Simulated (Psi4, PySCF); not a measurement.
Here is a job for Psi4.
```
memory 2 GB

molecule mol {
-1 1
  C     0.010183   -0.006571    0.532454
  F    -0.018076    1.277920   -0.102267
  F     1.110975   -0.622813   -0.147318
  F    -1.099689   -0.650726   -0.105384
}

set basis 6-31g*
set reference rks
set scf_type pk
set puream true
set d_convergence 1e-8
set dft_radial_points 99
set dft_spherical_points 590

energy('b3lyp5')
print_variables()
```

Convert this to an input for PySCF.

One answer among several that fit: 
```python
from pyscf import gto, scf, dft

mol = gto.Mole()
mol.atom = '''
    C     0.01018319   -0.00657116    0.53245374
    F    -0.01807559    1.27792011   -0.10226750
    F     1.11097537   -0.62281319   -0.14731810
    F    -1.09968858   -0.65072614   -0.10538356
'''
mol.basis = '6-31g*'
mol.charge = -1
mol.verbose = 4
mol.build()

mf = dft.RKS(mol)
mf.xc = 'b3lyp5'
mf.grids.atom_grid = (99, 590)
mf.grids.prune = None
mf.kernel()
```

Both were run: Psi4 gave -337.438030 Eh and PySCF -337.438030 Eh, 0.000 mEh apart.
